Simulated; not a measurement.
Results of a calculation; reference values are marked as such.
Species: Cr3+. Configuration: [Ar] 3d2 4p1 (not the ground configuration). Code: a radial shooting solver on a logarithmic mesh with Libxc functionals. Model: scalar-relativistic Kohn-Sham, SCAN, spin-unpolarised, spherical densities, finite nucleus; meta-GGA in the generalised Kohn-Sham scheme; Fermi nuclear charge, rms radius 3.6452 fm.

Normalised radial functions P(r) = r R(r), r in bohr:

r,2p,4p
0.00463,0.0094,0.0013
0.006029,0.0154,0.0021
0.007851,0.0252,0.0034
0.01022,0.0411,0.0055
0.01331,0.0666,0.0090
0.01733,0.1069,0.0144
0.02257,0.1693,0.0228
0.02939,0.2636,0.0354
0.03827,0.4013,0.0537
0.04983,0.5934,0.0790
0.06489,0.8453,0.1114
0.08449,1.1501,0.1489
0.11,1.4741,0.1845
0.1433,1.7544,0.2053
0.1865,1.9026,0.1928
0.2429,1.8349,0.1279
0.3163,1.5281,0.0042
0.4118,1.0592,-0.1579
0.5363,0.5839,-0.3002
0.6983,0.2443,-0.3408
0.9093,0.0726,-0.2190
1.184,0.0139,0.0530
1.542,0.0015,0.3852
2.007,0.0001,0.6412
2.614,0.0000,0.6928
3.404,0.0000,0.5212
4.432,0.0000,0.2620
5.771,0.0000,0.0813
7.515,0.0000,0.0140

2p: eigenvalue -618.25 eV, 0 radial nodes, <r> = 0.260 bohr, 90 % of the charge inside 0.426 bohr. 4p: eigenvalue -25.083 eV, 2 radial nodes at r = 0.319, 1.13 bohr, <r> = 2.68 bohr, 90 % of the charge inside 3.87 bohr.

Time and hardware: the calculation behind this took 0.12 s (wall time) on one thread (processor not recorded).
